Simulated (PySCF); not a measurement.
Species: Hg(CN)2, C2HgN2 (singlet state).
Cartesian coordinates in Å at the PBE0-D3(BJ)/def2-SVP level; atoms count from 1:
```xyz
5
C2HgN2 angstrom
Hg     0.0029    0.0012    0.0000
C      0.0035    0.0117    2.0157
N     -0.0034    0.0174    3.1757
C     -0.0003   -0.0106   -2.0157
N     -0.0026   -0.0196   -3.1757
```

Jobs on this species (5 atoms, 106 electrons) with PySCF (density fitting). Hardware of each: an x86-64 server with one thread, shared host. The host was shared with other jobs, so the times are rough.

Question: Rank these jobs by wall time, shortest first.
A. PBE0-D3(BJ)/def2-SVP, grid level 1; geometry optimisation from a GFN2-xTB start; 88 basis functions
B. CAM-B3LYP/def2-SVPD; 10 singlets by full TDDFT, 4 Tamm–Dancoff triplets, polarisability, ΔSCF ions; 115 basis functions
C. PBE0/pcSseg-1 (def2-TZVP on Hg); shieldings, charges and field gradients; 111 basis functions

Answer: C (7.8 s), A (20 s), B (49 s).

All jobs:

```json
{"level and settings": "PBE0/pcSseg-1 (def2-TZVP on Hg)", "work": "shieldings, charges and field gradients", "basis functions": "111", "SCF cycles": "13", "wall time": "7.8 s"}
{"level and settings": "KT2/pcSseg-1 (def2-TZVP on Hg)", "work": "shieldings", "basis functions": "111", "SCF cycles": "13", "wall time": "11 s"}
{"level and settings": "PBE0-D3(BJ)/def2-SVP, grid level 1", "work": "geometry optimisation from a GFN2-xTB start", "basis functions": "88", "SCF cycles": "35", "wall time": "20 s"}
{"level and settings": "CAM-B3LYP/def2-SVPD", "work": "10 singlets by full TDDFT, 4 Tamm–Dancoff triplets, polarisability, ΔSCF ions", "basis functions": "115", "SCF cycles": "12", "wall time": "49 s"}
```

What do all jobs in the table cost together?

About 88 s; the longest takes about 56 % of that, and about 6.3 times as long as the shortest.
